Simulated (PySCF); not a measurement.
Radial density of Es(2+) (einsteinium, charge +2)

r2SCAN0, [Rn] 5f11, one real determinant. Computed with PySCF 2.14 in cc-pwCVTZ-X2C (13s12p10d8f4g1h, 202 functions), with the spin-free X2C one-electron Hamiltonian (Gaussian nucleus).

```tsv
r (bohr)	4πr²ρ (e/bohr)	4πr²(ρα − ρβ)
0.0109	138.0	-0.0002
0.0183	132.5	-0.0005
0.0308	190.2	-0.0016
0.0518	173.8	0.0000
0.0871	177.5	0.0895
0.146	151.7	0.5851
0.246	143.2	0.7283
0.414	66.30	0.0447
0.697	46.01	2.7674
1.17	19.12	2.3738
1.97	5.077	0.3729
3.32	0.2360	0.0091
5.58	0.001416	0.0001
```

Densities and radii are taken from the X2C orbitals without a picture-change correction, which distorts them close to the nucleus.

⟨L²⟩ = 34.03 against 42 for a pure I term, so this real determinant mixes terms. Spin-orbit coupling, absent here, splits the open shell strongly.

Run time: the PySCF run behind this took 36 s (wall time) on one thread of Intel Xeon Platinum 8175M. The host was shared with other jobs, which can slow a run. Work shared with other runs, such as the integrals, isn't counted.
